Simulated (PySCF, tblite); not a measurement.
Isomers of C3H9PSi, one GFN2-xTB conformer each. Single-point energies are computed at PBE0/pcSseg-1 (PySCF, gas phase, no added dispersion term), electronic only.

```json
{"SMILES": "C=CP(C)[SiH3]", "GFN2-xTB relative energy (kJ/mol)": "34.4"}
{"SMILES": "[SiH3]C1CPC1", "GFN2-xTB relative energy (kJ/mol)": "0.0"}
{"SMILES": "C[Si]1(P)CC1", "GFN2-xTB relative energy (kJ/mol)": "123.2"}
```

Conformers: `[CH2:1]=[CH:2][P:3]([CH3:4])[SiH3:5]` with C1–C2–P3–C4 18°; `[SiH3:1][CH:2]1[CH2:3][PH:4][CH2:5]1` with Si1–C2–C3–P4 144°, C2–C3–P4–C5 -17°, C3–P4–C5–C2 17°, Si1–C2–C5–P4 -144°; `[CH3:1][Si:2]1([PH2:3])[CH2:4][CH2:5]1` with C1–Si2–P3–H -50° and 42°.

Task: What does PBE0/pcSseg-1 give for the same structures?

Result: 
```tsv
SMILES	PBE0/pcSseg-1 E (Eh)	PBE0/pcSseg-1 (kJ/mol)	GFN2-xTB (kJ/mol)	point group
C[Si]1(P)CC1	-750.11847	0.0	123.2	near Cs
C=CP(C)[SiH3]	-750.10815	27.1	34.4	C1
[SiH3]C1CPC1	-750.10186	43.6	0.0	Cs
```

GFN2-xTB puts [SiH3]C1CPC1 lowest instead; measured from each level's own lowest isomer, the values differ by up to 123.2 kJ/mol (C[Si]1(P)CC1: 123.2 against 0.0). As drawn, the lowest has a three-membered ring, which the highest lacks; the highest has a four-membered ring, which the lowest lacks.

Task: Which frontier levels, dipoles and rotational constants go with these structures?

Result: 
| SMILES | HOMO (eV, PBE0/pcSseg-1) | LUMO (eV) | dipole (D) | A, B, C (MHz) |
| --- | --- | --- | --- | --- |
| C[Si]1(P)CC1 | -6.68 | 0.51 | 1.56 | 3814, 2268, 1643 |
| C=CP(C)[SiH3] | -6.47 | -0.21 | 1.13 | 4266, 2125, 1727 |
| [SiH3]C1CPC1 | -6.64 | 0.20 | 1.02 | 8409, 1647, 1487 |

Task: What happens when harmonic zero-point energies from GFN2-xTB frequencies are added?

Result: 
```
       SMILES  ZPE (kJ/mol)  electronic (kJ/mol)  with ZPE (kJ/mol)
 C[Si]1(P)CC1         283.1                  0.0                0.0
C=CP(C)[SiH3]         270.6                 27.1               14.6
 [SiH3]C1CPC1         274.4                 43.6               34.9
```

The zero-point energies span 12.5 kJ/mol. The order is unchanged.

Task: As an exercise, what shares would exp(−E/RT) give at 1000 K from these electronic energies alone (no entropy, no degeneracies)?

Result: RT = 8.314 kJ/mol: C[Si]1(P)CC1 95.8 %, C=CP(C)[SiH3] 3.7 %, [SiH3]C1CPC1 0.5 %.

Wall-clock times with 14 atoms in the input, where recorded: PBE0/pcSseg-1 NMR shielding in PySCF (3 runs), 10 to 65 s each. They ran on one thread of Arm Neoverse V2 (where recorded). Some hosts were shared, so the times are rough.
